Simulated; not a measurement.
Np+, 92 electrons, occupied as [Rn] 5f4 6d1 7s1.

Calculated with a radial shooting solver on a logarithmic mesh with Libxc functionals: scalar-relativistic Kohn-Sham, PBE, spin-polarised, spherical densities, point nucleus; open shells are filled with parallel spins first (spin-orbit coupling, left out, can overturn this in heavy ions).

Energy parts (eV):
part                       energy
total                  -782795.27
kinetic                 926308.98
electron-nucleus      -1986166.06
Hartree                 290154.49
exchange-correlation    -13092.69

Orbitals (lengths in bohr, moments of r in powers of bohr):
orbital  occ.  eigenvalue (eV)       <r^4>
1s up       1        -119236.1   1.841e-07
1s down     1        -119236.1   1.841e-07
2s up       1        -22391.86  0.00002509
2s down     1        -22391.84  0.00002509
2p up       3        -18517.60  0.00002317
2p down     3        -18517.58  0.00002317
3s up       1        -5679.150   0.0008850
3s down     1        -5678.768   0.0008849
3p up       3        -4607.272    0.001067
3p down     3        -4606.873    0.001067
3d up       5        -3696.784   0.0008249
3d down     5        -3696.469   0.0008248
4s up       1        -1462.080     0.01779
4s down     1        -1461.818     0.01779
4p up       3        -1112.309     0.02490
4p down     3        -1112.090     0.02489
4d up       5        -766.9023     0.03121
4d down     5        -766.6616     0.03119
4f up       7        -402.7972     0.03542
4f down     7        -402.4190     0.03532
5s up       1        -332.4324      0.3180
5s down     1        -331.1467      0.3156
5p up       3        -224.0047      0.5275
5p down     3        -222.2886      0.5226
5d up       5        -111.5194       1.078
5d down     5        -109.3461       1.067
6s up       1         -57.0100       7.575
6s down     1         -54.5092       7.676
6p up       3         -30.9366       18.76
6p down     3         -28.7056       19.21
5f up       4         -11.2821       13.01
7s up       1          -9.9796       321.9
5f down     0          -8.8180       14.38
6d up       1          -8.5190       157.4
7s down     0          -8.2671       337.0
6d down     0          -6.6765       171.8
7p up       0          -5.7000        1059

The highest occupied level is 6d up at -8.519 eV. The configuration is held as typed, so some empty levels lie below it. Summed over all electrons, <r^2> = 77.78 bohr^2, which gives a Langevin (diamagnetic) susceptibility term of -61.6 x 10^-6 cm^3/mol. Spin moment in Bohr magnetons: 6. The density falls to 0.001 e/bohr^3 at r = 4.70 bohr.

Timing: the calculation behind this took 0.32 s of wall time on one thread (processor not recorded).
